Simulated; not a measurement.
Isolated molecules relaxed with PBE0-D4/def2-TZVP; ΔE leaves out vibrations. CCSD(T)/CBS is the MP2 limit (def2-TZVPP, def2-QZVPP) plus CCSD(T) − MP2 in def2-TZVPP, frozen cores. This one scheme is used for every species. Functionals use def2-TZVPP. B3LYP here is the variant with VWN-RPA as its local correlation; programs differ in this. One conformer a species, not always the lowest.

Consider the substitution at a C–Si bond: `C[SiH2]C[SiH2]F` + NH₃ → `NC[SiH2]F` + `C[SiH3]`.

Q: Is it downhill or uphill in electronic energy at CCSD(T)/CBS, and by how much? (Best estimate.)

A: The calculation gave: Uphill: ΔE = +106.6 kJ/mol.

Q: What do these levels give: PBE-D4, B3LYP-D4, ωB97M-V, B2PLYP, B3LYP, HF/def2-TZVPP, MP2/def2-TZVPP, CCSD/def2-TZVPP, CCSD(T)/def2-TZVPP, HF/def2-QZVPP, SCS-MP2/def2-QZVPP, MP2/CBS(def2)? (An estimate is asked.)

A: The calculation gave: PBE-D4 101.5, B3LYP-D4 100.5, ωB97M-V 104.0, B2PLYP 98.3, B3LYP 91.6, HF/def2-TZVPP 88.5, MP2/def2-TZVPP 109.7, CCSD/def2-TZVPP 101.5, CCSD(T)/def2-TZVPP 103.5, HF/def2-QZVPP 88.6, SCS-MP2/def2-QZVPP 103.6, MP2/CBS(def2) 112.8 kJ/mol.

Largest T1 diagnostic among the species: 0.011.

The D4 term adds +8.9 kJ/mol with B3LYP and +5.3 kJ/mol with PBE0; it sums over pairs of atoms, weighted by their polarisabilities, and B3LYP, whose exchange is more repulsive, gets the larger term. In def2-TZVPP, CCSD(T) changes the Hartree–Fock value by +15.1 kJ/mol (the triples alone add +2.0 kJ/mol) and MP2 changes it by +21.2 kJ/mol.

Wall times of runs on species here (4 to 14 atoms): PBE0-D4/def2-TZVPP single point (4 runs), 0.46 to 4.7 s each; B3LYP-D4/def2-TZVPP single point (4 runs), 0.83 to 8 s each; PBE0-D4/def2-TZVP vibrational analysis (3 runs), 7.5 s to 2.5 min each; CCSD(T)/def2-TZVPP single point (4 runs), 1.6 s to 15 min each. They ran on 2 to 4 threads of various AMD EPYC and Arm Neoverse processors. The hosts were shared with other jobs. The program was a development build.
